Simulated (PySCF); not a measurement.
Structure problem from calculated spectra and properties.

Formula: C7H6F2.

- UV, strongest line: among the 10 lowest singlet transitions: S4 at 6.95 eV (178 nm, f = 0.599) [TDDFT B3LYP/def2-SVPD]
- Polarisability: 81.5 au [B3LYP/def2-SVPD]
- Valence photoelectron: vertical ionisation energy: 9.59 eV [ΔSCF B3LYP/def2-SVPD]
- Dipole: 2.45 D [B3LYP/def2-SVPD]
- 13C NMR: chemical shifts (computed TMS as zero) by class: 145.9 (1 C), 140.3 (1 C), 137.7 (2 C), 136.0 (2 C), 120.8 (1 C) ppm [GIAO CAM-B3LYP/pcSseg-1]
- Rotational structure: rotational constants A, B, C: 3.637, 1.088, 0.968 GHz [PBE0-D3(BJ)/def2-SVP]
- Triplet: lowest triplet excitation (Tamm–Dancoff): 4.10 eV [TDA B3LYP/def2-SVPD]
- UV, first state: lowest singlet excitation: 5.34 eV (232 nm, f = 0.002) [TDDFT B3LYP/def2-SVPD]
- XPS: C1s 290.6 (×2), C1s 290.6, C1s 290.6 (×2), C1s 290.8, C1s 295.5, F1s 692.8 (×2) eV [ΔSCF SCAN, pcX-2 on the ionised atom, pcseg-1 elsewhere, spin-free X2C]
- NMR, other nuclei: isotropic shieldings of nuclei other than C and H, by class: 295 (2 F) ppm [GIAO CAM-B3LYP/pcSseg-1]

The electronic properties come from PySCF, for the isolated species, density fitting. Levels stand in brackets. Geometry: PBE0-D3(BJ)/def2-SVP, one conformer, isolated molecule. NMR classes are plain means over equivalent atoms (diastereotopic ones count apart unless rotation or inversion swaps them), as if these changed places fast.

Q: Give a SMILES that accounts for the data.

A: Numbering: `[F:1][CH:2]([F:3])[c:4]1[cH:5][cH:6][cH:7][cH:8][cH:9]1`. Its formula, C7H6F2, gives 4 degrees of unsaturation: 1 ring and 3 π bonds in the structure found (Kekulé form). 7 carbons fall into 5 classes; from least to most shielded: substituted aromatic carbon [C4] (145.9 ppm), aromatic CH carbon [C7] (140.3 ppm), aromatic CH carbon [C6/C8] (137.7 ppm, 2 C), aromatic CH carbon [C5/C9] (136.0 ppm, 2 C), CHF2 carbon [C2] (120.8 ppm). The other shieldings belong to: 295 ppm, fluorine of a CF2 group [F1/F3]. The core levels belong to: C1s 290.6 eV, aromatic CH carbon [C5/C9]; C1s 290.6 eV, aromatic CH carbon [C7]; C1s 290.6 eV, aromatic CH carbon [C6/C8]; C1s 290.8 eV, substituted aromatic carbon [C4]; C1s 295.5 eV, CHF2 carbon [C2]; F1s 692.8 eV, fluorine of a CF2 group [F1/F3]. One atom of each topological class was ionised and stands for its class. The hole state at 290.8 eV has ⟨S²⟩ = 0.83 against 0.75, so that value is less sure. The hole state at 290.6 eV has ⟨S²⟩ = 0.83 against 0.75, so that value is less sure. The hole state at 290.6 eV has ⟨S²⟩ = 0.84 against 0.75, so that value is less sure. The hole state at 290.6 eV has ⟨S²⟩ = 0.84 against 0.75, so that value is less sure. The first electron is taken from the HOMO, whose largest Löwdin shares are 0.25 on an aromatic CH carbon, 0.24 on an aromatic CH carbon, 0.12 on an aromatic CH carbon and 0.12 on the substituted aromatic carbon. The optimised geometry has point group C1 and is an asymmetric top. Structure: PhCHF2 (`FC(F)c1ccccc1`). The assignments are read from this structure; whether some other isomer fits the data as well wasn't checked.

The values belong to the conformer `[F:1][CH:2]([F:3])[c:4]1[cH:5][cH:6][cH:7][cH:8][cH:9]1`: F1–C2–C4–C5 -74°.

Run times: 4 timed runs behind this (inputs of 15 atoms) took 30 s to 3.2 min of wall time each, on one thread (processor not recorded). For example: CAM-B3LYP/pcSseg-1 NMR shielding, 30 s; PBE0-D3(BJ)/def2-SVP geometry optimisation, 74 s; TDDFT B3LYP/def2-SVPD, 3.2 min. This isn't a like-for-like benchmark.
